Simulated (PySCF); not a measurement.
**Multinuclear NMR of CF3C(O)NHCH3**

Bonds (- single, = double, # triple, : aromatic): C1-N2 1.439 Å, N2-C3 1.348 Å, C3=O4 1.209 Å, C3-C5 1.542 Å, C5-F6 1.326 Å, C5-F7 1.345 Å, C5-F8 1.324 Å. C1 carries H9, H10, H11; N2 carries H12.

Gas phase, one conformer, equivalent nuclei averaged, non-relativistic Hamiltonian. PBE/pcSseg-2 with gauge-including orbitals; coordinates at the PBE0-D3(BJ)/def2-SVP level; couplings computed with B3LYP/pcJ-1 (spin–dipole term only in couplings to heteroatoms); PySCF 2.14.

Q: What are the 19F shifts?

A: 
| atoms | environment | σ (ppm) | δ (ppm) |
| --- | --- | --- | --- |
| F6/F7/F8 | fluorine of a CF3 group | 247.0 | -79.0 |

Shieldings were converted by a linear fit to measured shifts: 19F: δ = 129.84 − 0.908σ +15.4 on sp3 carbon (rms 2.5 ppm, 13 shifts, 7.0 ppm with the 2 outliers that the fit left out vs CFCl3, solution or neat liquid). A few per cent of atoms miss by over 2 rms, more outside the fitted compound classes. Couplings are scaled by factors fitted to measured values: 2J(H,H) × 0.91 (rms 0.6 Hz), 1J(C,F) × 0.77 (rms 7.3 Hz), 2J(C,F) × 1.09 (rms 1.9 Hz, 5.0 with 1 outliers); all others are unscaled and can be 10–30 % off.

Couplings (the largest are listed; each averaged over equivalent pairs): 1J(C5,F6) = -276.5 Hz, 2J(F6,F7) = 65.5 Hz, 2J(C3,F6) = 42.8 Hz.

On a 300 MHz spectrometer 19F resonates near 282.3 MHz, so 1 ppm is 282.3 Hz.

Wall-clock times with 12 atoms in the input: B3LYP/pcJ-1 indirect spin-spin coupling, 67 s; PBE/pcSseg-2 NMR shielding, 78 s. They ran on one thread (processor not recorded). Each time covers all that its run computed.
